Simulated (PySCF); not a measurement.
CsF, charge +2, singlet, at a GFN2-xTB geometry of the parent state (which makes the bond far longer than in real CsF) (a state made from the parent by changing its charge) (core potentials on Cs). At this distance the ion is close to Cs⁺ beside F⁺, whose ground state is a triplet, so the closed-shell singlet run here is an excited state.

The PySCF input:
```python
from pyscf import gto, scf

mol = gto.M(
    atom='''
Cs   -0.00000000   -0.00000000   -0.51352531
F     0.00000000    0.00000000    3.13821024
''',
    basis='def2-tzvp',
    ecp={'Cs': 'def2-tzvp'},
    charge=2,
    verbose=4,
)

mf = scf.RHF(mol)
mf.kernel()
mf.analyze()
```

What does this run give for the number of basis functions, HOMO-LUMO gap?


| Item | Value |
|---|---|
| number of basis functions | 60 |
| HOMO-LUMO gap | 5.88 eV |
